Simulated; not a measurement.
Consider the formal exchange of groups at a C–C bond: `CC1(C)CCCCC1` + `c1cnoc1` → `Cc1ccno1` + `CC1CCCCC1`.

Computed with an electronic-structure code on PBE0-D4/def2-TZVP structures; ΔE is electronic, products minus reactants. CBS: MP2 limit from def2 TZ/QZ plus the TZ coupled-cluster correction, frozen cores. Functionals use def2-TZVPP.

```
             level  ΔE (kJ/mol)
            B2PLYP        -26.8
            r2SCAN        -26.6
     HF/def2-TZVPP        -38.6
SCS-MP2/def2-TZVPP        -17.9
   CCSD/def2-TZVPP        -19.9
     HF/def2-QZVPP        -38.7
    MP2/def2-QZVPP        -14.7
SCS-MP2/def2-QZVPP        -18.5
```

(1) What does CCSD(T)/CBS give? (Best estimate.)

Largest T1 diagnostic among the species: 0.016.

## Answers

(1) Computed: -17.9 kJ/mol. The listed levels differ from it by -8.9, -8.7, -20.7, 0.0, -2.0, -20.8, 3.2, -0.6 kJ/mol.

In def2-TZVPP, CCSD(T) changes the Hartree–Fock value by +21.5 kJ/mol (the triples alone add +2.9 kJ/mol) and MP2 changes it by +24.4 kJ/mol. The D4 term adds +9.2 kJ/mol with B3LYP and +5.2 kJ/mol with PBE0; it sums over pairs of atoms, weighted by their polarisabilities, and B3LYP, whose exchange is more repulsive, gets the larger term.

B3LYP here is the variant with VWN-RPA as its local correlation; programs differ in this.

CCSD(T)/CBS has its own doubt, a few kJ/mol and more with outer-core shells, so smaller differences from it don't rank the levels.

Wall-clock times of runs on species here (8 to 24 atoms): PBE0-D4/def2-TZVPP single point (4 runs), 1.2 to 20 s each on 2 to 5 threads, plus one NVIDIA H100 GPU for 2 of the runs; PBE0-D4/def2-TZVP vibrational analysis (2 runs), 50 s to 2.1 min each on 4 threads. They ran on various AMD EPYC, Arm Neoverse and Intel Xeon processors. The hosts and some GPUs were shared with other jobs. The program was a development build.
